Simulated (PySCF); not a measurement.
H₅P, SMILES [H][P@TB7]([H])([H])([H])[H]. Atoms are numbered in the order given.

```xyz
6

P      0.0000     0.0000     0.0000
H      0.0000     0.0000     1.4812
H      0.0000     0.0000    -1.4812
H      1.4274     0.0000     0.0000
H     -0.7137     1.2362     0.0000
H     -0.7137    -1.2362     0.0000
```

Geometry: PBE0-D3(BJ)/def2-TZVPD.

Level of theory: ωB97X/def2-TZVPD in PySCF.

Mulliken values depend strongly on the basis, most of all with diffuse functions as here. ESP charges are fitted to the potential on shells at 1.4 to 2.0 van der Waals radii. Atomic charges (e):

```tsv
atom	IAO	Mulliken	ESP fit	meta-Löwdin
P1	0.69	-0.07	0.33	0.53
H2	-0.24	-0.06	-0.19	-0.21
H3	-0.24	-0.06	-0.19	-0.21
H4	-0.07	0.07	0.02	-0.04
H5	-0.07	0.07	0.02	-0.04
H6	-0.07	0.07	0.02	-0.04
```
